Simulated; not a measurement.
Saddle point of CH4OSSi, closed shell (CH₄OSSi ([O][C]([SiH3])[SH]) → CH₄OSSi ([OH][C]([SiH2])[SH]); bonds formed: H1–O5; bonds broken: H1–Si2), PBE0-D4/def2-TZVP structure:

H1  (-1.053, 0.693, -1.352)
Si2  (0.233, -0.659, -1.118)
C3  (-0.390, 0.539, 0.303)
S4  (-0.132, 0.837, 1.965)
O5  (-1.231, 1.271, -0.296)
H6  (0.057, -2.040, -0.544)
H7  (1.731, -0.509, -1.087)
H8  (0.784, -0.132, 2.128)
(Å)

Energies are electronic, without zero-point energy. Barriers and step energies count from the start structure reached by relaxing down the imaginary mode; all methods use the PBE0-D4 structures, on which another method's saddle can fall below an end. Computed with an electronic-structure code (basis: def2-TZVPP, with def2-QZVPP for the basis limit); correlated methods freeze the cores. B3LYP uses VWN-RPA correlation. Extrapolation: Hartree–Fock as exp(−7.88 √X), correlation as X^−2.97.

| method | barrier (eV) | step energy (eV) |
| --- | --- | --- |
| SPW92 | 1.930 | 1.116 |
| PBE-D4 | 2.172 | 1.326 |
| BLYP-D4 | ? | 1.440 |
| r2SCAN-D4 | 2.379 | 1.416 |
| B97M-V | 2.399 | 1.365 |
| PBE0-D4 | 2.347 | 1.411 |
| B3LYP-D4 | 2.470 | 1.500 |
| r2SCAN0-D4 | 2.479 | 1.467 |
| BHLYP-D4 | ? | 1.630 |
| CAM-B3LYP-D4 | 2.519 | 1.601 |
| wB97X-V | 2.547 | 1.686 |
| wB97M-V | 2.452 | 1.551 |
| B2PLYP | 2.526 | 1.561 |
| PBE-QIDH | 2.501 | 1.529 |
| RPA on PBE | ? | 1.495 |
| HF | 3.099 | 1.979 |
| MP2 | 2.548 | 1.604 |
| CCSD | 2.625 | 1.611 |
| CCSD(T) | 2.516 | 1.520 |

(1) Fill in the withheld barriers. (Judge from chemistry; the value comes from the calculation.)

The T1 diagnostic stays at or below 0.023. The restricted Hartree–Fock reference is unstable towards an unrestricted one at one or more of these structures. The start structure is not quite a true minimum (one mode of 56i cm⁻¹).

Results:

(1) Computed: RPA on PBE 2.459; BLYP-D4 2.343; BHLYP-D4 2.684 eV. Each is the energy of the saddle less that of the start structure, by the same method.

For comparison, the barrier by CCSD(T) at an estimated basis limit (MP2 extrapolated from triple and quadruple zeta, plus CCSD(T) − MP2 in triple zeta) is 2.533 eV.

Labels in which every atom is bracketed show which atoms are joined, not bond orders.

For scale, one of the runs: CCSD(T)/def2-TZVPP, 202 basis functions, launched by `dft run in.yaml --threads 4 --pin off --events-out ev --progress --plain --max-ram 9574MiB`. The run took 12 s on 4 CPU threads of an Intel Xeon 6975P-C (shared host), with 2.6 GiB of host memory at its peak.
